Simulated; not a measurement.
The gradient vanishes at this geometry of C2H8F2Si2 (drawn as FC[SiH]([SiH3])CF).

```xyz
14

F     -0.6419     2.6475     0.0576
C     -1.1566     1.3943     0.4544
Si    -0.2906    -0.0126    -0.5116
Si     2.0470     0.2324    -0.4254
C     -0.8481    -1.6792     0.2505
F     -0.3869    -1.7823     1.5823
H     -0.9914     1.2838     1.5390
H     -2.2446     1.4033     0.2720
H     -0.7716    -0.0137    -1.9337
H      2.4784     1.4161    -1.2304
H      2.5040     0.4098     0.9874
H      2.6962    -0.9926    -0.9921
H     -1.9475    -1.7725     0.2679
H     -0.4464    -2.5344    -0.3176
```
Charge 0, spin multiplicity 1.

Minimum or saddle, according to PBE/def2-TZVP, restricted?

Minimum. Modes (cm⁻¹): 47, 55, 79, 87, 130, 154, 247, 337, 395, 467, 498, 581 (the lowest ones). Another start of this set ends 3.08 kJ/mol lower at this level (same bonds; that end against this one: another conformation, F–C–Si–Si torsions 54/179° against 50/57°; C1).
